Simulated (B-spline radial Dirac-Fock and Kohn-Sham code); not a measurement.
Ionisation of each subshell: Rf³⁴⁺

System: the Rf³⁴⁺ ion, configuration [Xe] 4f14 5d2 (predicted ground configuration); nuclear rms radius 5.9532 fm (A = 267).

Model: relaxed Dirac-Fock hole states (ΔSCF) with Breit and QED corrections and a finite nucleus. Program: a B-spline atomic structure program. Correlation and solid-state effects are left out. Energies are counted from the vacuum level.

All terms are in eV, carry their sign (relaxation lowers the binding energy) and add up to the binding energy; ⟨r⟩ is the mean radius of the orbital in the initial state.

```tsv
subshell	−ε (Koopmans)	relaxation	Breit	QED	binding energy	⟨r⟩ (bohr)
K (1s)	159150.6	-100.97	-745.67	-399.78	157904.2	0.011
L1 (2s)	32306.8	-53.46	-99.74	-72.06	32081.5	0.046
L2 (2p1/2)	31314.3	-60.39	-165.28	-10.74	31077.9	0.037
L3 (2p3/2)	24115.8	-51.25	-78.38	-10.42	23975.8	0.049
M1 (3s)	9344.4	-24.89	-21.28	-16.77	9281.4	0.121
M2 (3p1/2)	8887.1	-26.79	-35.22	-3.01	8822.1	0.113
M3 (3p3/2)	7157.8	-22.13	-15.83	-2.98	7116.8	0.134
M4 (3d3/2)	6458.2	-26.07	-15.00	1.03	6418.1	0.115
M5 (3d5/2)	6138.8	-24.63	-10.13	0.29	6104.3	0.121
N1 (4s)	3338.6	-7.04	-5.72	-4.71	3321.1	0.260
N2 (4p1/2)	3122.1	-7.35	-9.36	-0.74	3104.6	0.256
N3 (4p3/2)	2632.1	-5.44	-3.80	-0.78	2622.0	0.294
N4 (4d3/2)	2294.1	-6.00	-3.24	0.32	2285.2	0.286
N5 (4d5/2)	2208.0	-5.49	-1.97	0.12	2200.7	0.297
N6 (4f5/2)	1768.4	-6.62	-0.86	0.34	1761.2	0.276
N7 (4f7/2)	1743.8	-6.33	-0.27	0.25	1737.5	0.281
O1 (5s)	1515.6	-0.98	-1.87	-1.49	1511.2	0.501
O2 (5p1/2)	1413.0	-1.02	-2.89	-0.22	1408.9	0.508
O3 (5p3/2)	1258.1	-0.72	-1.18	-0.24	1256.0	0.566
O4,5 (5d)	1098.5	-0.62	-0.71	0.07	1097.2	0.599
```

For the deepest level, K (1s), the Breit terms make up -0.472 % of the binding energy, QED -0.253 % and orbital relaxation -0.064 %.

Spin-orbit splittings: 2p 7102.1 eV, 3p 1705.3 eV, 3d 313.8 eV, 4p 482.6 eV, 4d 84.53 eV, 4f 23.73 eV, 5p 152.9 eV.

Going to the tabulated ground configuration of the next ion removes an electron from O4,5 (5d), computed at 1097.2 eV. NIST lists 1114 ± 5 eV as the ionisation energy of this species (theoretical), +16.75 eV from the computed value. Where a p, d or f shell is open in either ion the computed value averages over both j values and all terms, while the table refers to the lowest levels; that difference holds spin-orbit splitting (largest in heavy or highly charged ions), term energies where several electrons share open shells, and correlation, and it can reach 10 % or more.
